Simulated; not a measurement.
A set of 12 reactions (substitution), with CCSD(T)/CBS values in kJ/mol:

| reaction | ΔE |
| --- | --- |
| `FB(F)[CH2][SbH2]` + H₂S → `S[CH2][SbH2]` + `FBF` | 83.7 |
| `FC/C=C/Br` + `C=N` → `C=N/C=C/CF` + HBr | -25.5 |
| `FC/C=C/Br` + `OCCCF` → `FCCCOCF` + `C=CBr` | 5.2 |
| `[CH3][SbH][CH2]O` + H₂S → `[CH3][SbH][CH2]S` + H₂O | -60.2 |
| `CCOC=O` + `O[SiH2][SiH2]O` → `O=CO[SiH2][SiH2]O` + `CCO` | 3.5 |
| `CC(C)C(N)=O` + `N[Si](O)(F)F` → `CO[Si](N)(F)F` + `CCC(N)=O` | 62.4 |
| `FCCF` + `[AlH2][SH]` → `FC[S][AlH2]` + `CF` | 20.3 |
| `C[SiH2]NCO` + `[SiH3]S` → `OCS[SiH3]` + `C[SiH2]N` | 1.6 |
| `CBOCC` + `CNB(F)S` → `CN(C)B(F)S` + `BOCC` | 72.6 |
| `C[Si](O)(O)O` + `[OH][Au]` → `C[O][Au]` + `O[SiH](O)O` | 108.9 |
| `CCC(C)(C)CC` + `CC(=O)O` → `CCC(C)(C)OC(C)=O` + `CC` | 22.6 |
| `O=C(O)[TeH]` + CH₃SH → `CSC(=O)O` + H₂Te | -7.8 |

Isolated molecules relaxed with PBE0-D4/def2-TZVP; ΔE leaves out vibrations. CCSD(T)/CBS is the MP2 limit (def2-TZVPP, def2-QZVPP) plus CCSD(T) − MP2 in def2-TZVPP, frozen cores. This one scheme is used for every species. Double bonds are as drawn, so ΔE can hold a change between cis and trans. DFT in def2-TZVPP. B3LYP here is the variant with VWN-RPA as its local correlation; programs differ in this. Elements past krypton have def2 core potentials. For Au, Br, Sb, Te outer-core shells are correlated without core-valence functions, which leaves a few kJ/mol of doubt a bond. Scalar relativity is left out up to krypton. One conformer a species, not always the lowest. Close contacts that the SMILES don't draw, and that count in the energies: Al···F 2.00 Å in `FC[S][AlH2]`.

Task: Give the mean, mean absolute and largest difference (level minus CCSD(T)/CBS, kJ/mol) for: PBE-D4, r2SCAN-D4, B3LYP-D4, ωB97X-V, ωB97M-V, B2PLYP, PBE, B3LYP, MP2/def2-TZVPP, CCSD(T)/def2-TZVPP, HF/def2-QZVPP, MP2/def2-QZVPP, SCS-MP2/def2-QZVPP, HF/CBS(def2). (Estimate.)

Result: The calculation gave: 
```csv
level,mean,mean absolute,largest
PBE-D4,-1.7,4.3,-9.7
r2SCAN-D4,-1.3,5.6,10.9
B3LYP-D4,-2.4,5.4,-12.2
ωB97X-V,-1.2,4.4,11.5
ωB97M-V,-0.1,3.7,8.7
B2PLYP,-0.7,4.3,10.6
PBE,-0.7,5.3,13.7
B3LYP,-0.8,7.4,18.7
MP2/def2-TZVPP,1.0,2.4,6.1
CCSD(T)/def2-TZVPP,0.3,2.8,7.1
HF/def2-QZVPP,-0.9,9.8,-20.9
MP2/def2-QZVPP,0.7,3.7,-8.7
SCS-MP2/def2-QZVPP,-0.1,2.0,-5.4
HF/CBS(def2),-0.9,9.8,-21.0
```

The largest T1 diagnostic in the set is 0.033, for `C[O][Au]` (customary mark 0.02).

CCSD(T)/CBS is a level of theory with its own doubt, and the functionals carry their triple-zeta basis error, so these figures describe this set and don't rank the functionals.

Wall-clock times of runs on species here (2 to 23 atoms): PBE0-D4/def2-TZVPP single point (46 runs), 0.2 to 23 s each on 2 to 5 threads, plus one NVIDIA H100 GPU for 6 of the runs; B97M-V/def2-TZVPP single point (36 runs), 0.55 to 26 s each on 2 to 5 threads, plus one NVIDIA H100 GPU for 3 of the runs; CCSD(T)/def2-QZVPP single point (11 runs), 1.4 s to 4.8 min each on 2 to 4 threads, plus one NVIDIA H100 GPU for one of the runs; PBE0-D4/def2-TZVP vibrational analysis (34 runs), 0.8 s to 5 min each on 2 to 4 threads, plus one NVIDIA H100 GPU for one of the runs. They ran on various AMD EPYC, Arm Neoverse and Intel Xeon processors (where recorded). Some hosts and some GPUs were shared, and the program was a development build.
